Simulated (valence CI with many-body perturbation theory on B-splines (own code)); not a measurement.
**Level structure of Mt⁷⁸⁺**

Level of theory: relativistic CI+MBPT: three valence electrons over a frozen Dirac-Fock core [Ar] 3d10, a basis of 11 s, 11 p, 10 d, 8 f, 5 g, 2 h functions for each j, with the one-electron correlation potential Σ1 (screened to all orders), the two-electron term Σ2, the three-electron term Σ3, Breit, model QED; selected single and double excitations, second order for the rest, scaled by the run's own slope (own B-spline code, finite nucleus).

No measured spectrum was set against this ion. As an estimate, large intervals hold to a few tenths of a per cent, small ones and those within an open d or f shell to about a per cent.

Levels 91 to 135 of 175, with energies above the lowest level, (4s^2 4p1/2) J=1/2. "Leading %" is the weight of the configuration and term that name the level; weights of strongly mixed levels are sums over their largest components and can fall short, so below about 35 % the name and the second component can differ from the true leading terms, or belong to a minority configuration. In the jj column 3d3/2^4 stands for four electrons in 3d with j = 3/2. Lifetimes count E1, E2, E3, M1 and M2 decay at the calculated energies, and are blank where another channel may lead or the interval is too uncertain; long ones can be off by a factor of two.

```csv
No.,Configuration,Term,J,E (× 10³ cm⁻¹),Leading %,Leading jj,Lifetime,g
91,4s 4p 4f,4D,7/2,21066,30,4s 4p3/2 4f7/2 (84 %),187 fs,1.186
92,4s 4p 4f,2F,5/2,21124,41,4s 4p3/2 4f7/2 (92 %),374 fs,1.074
93,4p 4d2,2P°,1/2,21135,50,4p1/2 4d3/2^2 (99 %),44.7 fs,0.643
94,4p 4d2,2D°,3/2,21180,43,4p1/2 4d3/2^2 (99 %),22.1 fs,0.798
95,4s 4p 4f,2D,3/2,21205,79,4s 4p3/2 4f7/2 (94 %),583 fs,0.846
96,4s 4p 4f,2F,7/2,21272,59,4s 4p3/2 4f7/2 (93 %),41.7 fs,1.099
97,4s 4p 4f,2G,9/2,21277,77,4s 4p3/2 4f7/2 (98 %),42.3 fs,1.123
98,4s 4p 4f,2D,5/2,21322,72,4s 4p3/2 4f7/2 (98 %),39.0 fs,1.167
99,4s 4d2,4F,9/2,21863,70,4s 4d5/2^2 (96 %),218 fs,1.258
100,4s 4d2,2D,5/2,21933,50,4s 4d5/2^2 (98 %),217 fs,1.324
101,4s 4d2,2P,3/2,22028,44,4s 4d5/2^2 (97 %),204 fs,1.060
102,4s 4d2,2F,7/2,22029,62,4s 4d5/2^2 (95 %),180 fs,1.092
103,4s 4d2,2S,1/2,22092,62,4s 4d5/2^2 (98 %),221 fs,1.907
104,4p 4d2,4G°,7/2,22132,43,4p1/2 4d3/2 4d5/2 (85 %),280 fs,1.001
105,4p 4d2,2H°,9/2,22148,42,4p1/2 4d3/2 4d5/2 (71 %),319 fs,0.986
106,4p 4d2,2D°,5/2,22158,21,4p1/2 4d3/2 4d5/2 (88 %),245 fs,1.029
107,4p 4d2,4D°,3/2,22201,38,4p1/2 4d3/2 4d5/2 (94 %),349 fs,1.124
108,4p 4d2,4P°,1/2,22228,50,4p1/2 4d3/2 4d5/2 (100 %),454 fs,1.770
109,4s2 5s,2S,1/2,22297,99,4s^2 5s (99 %),10.2 fs,1.990
110,4p2 4f,2G°,7/2,22329,31,4p1/2 4p3/2 4f5/2 (57 %),49.7 fs,1.039
111,4p2 4f,4G°,7/2,22339,36,4p1/2 4p3/2 4f5/2 (74 %),57.3 fs,0.960
112,4p2 4f,2F°,5/2,22352,28,4p1/2 4p3/2 4f5/2 (48 %),48.4 fs,1.040
113,4p2 4f,4G°,5/2,22360,42,4p1/2 4p3/2 4f5/2 (88 %),54.2 fs,0.903
114,4p2 4f,4F°,3/2,22379,68,4p1/2 4p3/2 4f5/2 (94 %),48.5 fs,0.582
115,4p2 4f,2D°,3/2,22444,31,4p1/2 4p3/2 4f5/2 (54 %),49.6 fs,1.046
116,4p2 4f,2H°,9/2,22468,37,4p1/2 4p3/2 4f5/2 (67 %),95.8 fs,1.009
117,4p2 4f,2F°,5/2,22481,26,4p1/2 4p3/2 4f5/2 (48 %),43.1 fs,1.068
118,4p2 4f,2D°,3/2,22496,19,4p1/2 4d3/2 4d5/2 (55 %),41.4 fs,1.193
119,4p2 4f,2P°,1/2,22500,63,4p1/2 4p3/2 4f5/2 (96 %),73.1 fs,0.433
120,4p 4d2,2F°,7/2,22581,17,4p1/2 4p3/2 4f5/2 (46 %),42.7 fs,1.123
121,4p2 4f,4F°,9/2,22755,51,4p1/2 4p3/2 4f7/2 (99 %),56.3 fs,1.233
122,4p2 4f,2D°,5/2,22774,54,4p1/2 4p3/2 4f7/2 (97 %),64.0 fs,1.207
123,4p2 4f,4D°,7/2,22785,40,4p1/2 4p3/2 4f7/2 (84 %),54.8 fs,1.172
124,4p2 4f,2H°,11/2,22789,63,4p1/2 4p3/2 4f7/2 (96 %),84.7 fs,1.138
125,4p2 4f,2F°,7/2,22791,63,4p1/2 4p3/2 4f7/2 (95 %),76.4 fs,1.090
126,4p2 4f,2G°,9/2,22805,66,4p1/2 4p3/2 4f7/2 (89 %),84.5 fs,1.099
127,4p2 4f,2P°,3/2,22887,52,4p1/2 4p3/2 4f7/2 (94 %),81.7 fs,1.119
128,4p2 4f,2F°,5/2,22897,51,4p1/2 4p3/2 4f7/2 (95 %),59.2 fs,0.969
129,4s 4d 4f,4H°,7/2,22911,85,4s 4d3/2 4f5/2 (99 %),45.5 fs,0.692
130,4s 4d 4f,4F°,3/2,23000,60,4s 4d3/2 4f5/2 (96 %),37.0 fs,0.592
131,4s 4d 4f,4H°,9/2,23007,43,4s 4d3/2 4f5/2 (94 %),35.6 fs,0.966
132,4s 4d 4f,4F°,5/2,23024,32,4s 4d3/2 4f5/2 (96 %),39.1 fs,0.994
133,4s 4d 4f,4G°,5/2,23105,60,4s 4d3/2 4f5/2 (96 %),34.0 fs,0.726
134,4s2 5p,2P°,1/2,23126,98,4s^2 5p1/2 (98 %),24.6 fs,0.659
135,4s 4d 4f,4G°,7/2,23143,39,4s 4d3/2 4f5/2 (94 %),34.5 fs,0.999
```

Where two levels of one J and parity lie close, their mixing, g and order are uncertain.

Timing: the run behind this needed 2.1 min (wall time) on one thread of Intel Xeon Platinum 8259CL (Skylake/Cascade Lake). The host was shared with other jobs, which can slow a run.
